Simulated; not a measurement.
Reactions of `CB(O)SCO`.

Isolated molecules relaxed with PBE0-D4/def2-TZVP; ΔE leaves out vibrations. CCSD(T)/CBS adds triple-zeta CCSD(T) − MP2 to the extrapolated MP2 energy (def2 sets, frozen cores). This one scheme is used for every species, atoms too. Functionals use def2-TZVPP. B3LYP here is the variant with VWN-RPA as its local correlation; programs differ in this. Open shells (•) are unrestricted, without spin–orbit coupling. Spin–orbit coupling would lower the free atoms: a little for B, C, O, S. Bonds to Br, Ge, Mg are less sure, by a few kJ/mol each and by 10 to 20 or more in all where they break to atoms, as the def2 sets lack core-valence functions. Scalar relativity is left out up to krypton. One conformer a species, not always the lowest.

```
                                              reaction  PBE-D4 (kJ/mol)  B3LYP-D4 (kJ/mol)  HF/CBS(def2) (kJ/mol)  MP2/CBS(def2) (kJ/mol)
                               `CB(O)SCO` → `COB(S)OC`              -50                -70                    -96                     -55
             `CB(O)SCO` → B• + 2 C• + 7 H• + 2 O• + S•             5230               5092                   3692                    5208
`CB(O)SCO` + `[OH][Mg][SH]` → `C[S][Mg][OH]` + `OBSCO`               76                 75                     71                      78
                               `CB(O)SCO` → `BSC(O)OC`              244                246                    245                     264
             `CB(O)SCO` + SiH₄ → `CB(O)[SiH3]` + `OCS`              100                104                    101                     113
                   `CB(O)SCO` + NH₃ → `CB(N)O` + `OCS`              -19                -29                    -51                     -23
`CB(O)SCO` + `[NH2][GeH3]` → `OC[NH][GeH3]` + `CB(O)S`                7                  1                    -10                       5
                       `CB(O)SCO` + H₂ → `OBSCO` + CH₄              -19                -27                    -49                     -18
             `CB(O)SCO` + `C#CC` → `CB(C)O` + `C#CSCO`               70                 71                     76                      75
                  `CB(O)SCO` + HBr → `CB(O)Br` + `OCS`               -5                -10                    -29                     -14
```

(1) Give the CCSD(T)/CBS values in the same order. (An estimate is asked.)

Largest T1 diagnostic: 0.014, for B•.

Answers

(1) The calculation gave: -61, 5097, 78, 254, 104, -26, 2, -22, 76, -13 kJ/mol.

Wall times of runs on species here (2 to 13 atoms): PBE-D4/def2-TZVPP single point (21 runs), 0.1 to 7.5 s each on 2 to 4 threads, plus one NVIDIA H100 GPU for 3 of the runs; B3LYP-D4/def2-TZVPP single point (21 runs), 0.1 to 11 s each on 2 to 4 threads, plus one NVIDIA H100 GPU for 3 of the runs; CCSD(T)/def2-TZVPP single point (21 runs), 0.1 s to 4.9 min each on 2 to 4 threads, plus one NVIDIA H100 GPU for 4 of the runs; PBE0-D4/def2-TZVP vibrational analysis (16 runs), 0.15 s to 3.3 min each on 2 to 4 threads. They ran on various AMD EPYC, Arm Neoverse and Intel Xeon processors (where recorded). Some hosts and some GPUs were shared, and the program was a development build.
